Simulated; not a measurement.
Results of a calculation; reference values are marked as such.
Q: The table gives one normalised radial function P(r) = r R(r) of No14+ in [Hg] 5f6 6p2 (r in bohr). Code: a radial shooting solver on a logarithmic mesh with Libxc functionals. Model: scalar-relativistic Kohn-Sham, PBEsol, spin-polarised, spherical densities, finite nucleus; open shells are filled with parallel spins first (spin-orbit coupling, left out, can overturn this in heavy ions); Fermi nuclear charge, rms radius 5.9 fm (estimated from 0.836 A^(1/3) + 0.57 fm).

| r | P |
|---|---|
| 0.0004929 | 0.0000 |
| 0.0006522 | 0.0000 |
| 0.0008699 | 0.0000 |
| 0.001151 | 0.0001 |
| 0.001535 | 0.0002 |
| 0.002031 | 0.0003 |
| 0.002709 | 0.0007 |
| 0.003585 | 0.0014 |
| 0.004743 | 0.0029 |
| 0.006326 | 0.0060 |
| 0.00837 | 0.0122 |
| 0.01116 | 0.0249 |
| 0.01477 | 0.0484 |
| 0.0197 | 0.0925 |
| 0.02607 | 0.1654 |
| 0.03449 | 0.2763 |
| 0.046 | 0.4241 |
| 0.06086 | 0.5588 |
| 0.08118 | 0.5878 |
| 0.1074 | 0.3828 |
| 0.1433 | -0.1102 |
| 0.1895 | -0.6540 |
| 0.2508 | -0.8137 |
| 0.3345 | -0.2487 |
| 0.4426 | 0.7297 |
| 0.5903 | 1.3925 |
| 0.781 | 1.2643 |
| 1.042 | 0.6789 |
| 1.378 | 0.2203 |
| 1.824 | 0.0386 |
| 2.432 | 0.0028 |
| 3.218 | 0.0001 |

Which n and l does it have? It may be an empty orbital.

A: n = 5, l = 2: the number of nodes gives n - l - 1 = 2, the rise at small r (about r^(l+1), flatter next to the nucleus through relativity) gives l, and the extent must fit the shell. The curve is that of 5d down; the table hardly tells the two spins apart. 5d down: eigenvalue -411.49 eV, 2 radial nodes at r = 0.136, 0.361 bohr, <r> = 0.688 bohr, 90 % of the charge inside 0.987 bohr.

The run behind this took 0.47 s of wall time on one thread (processor not recorded).
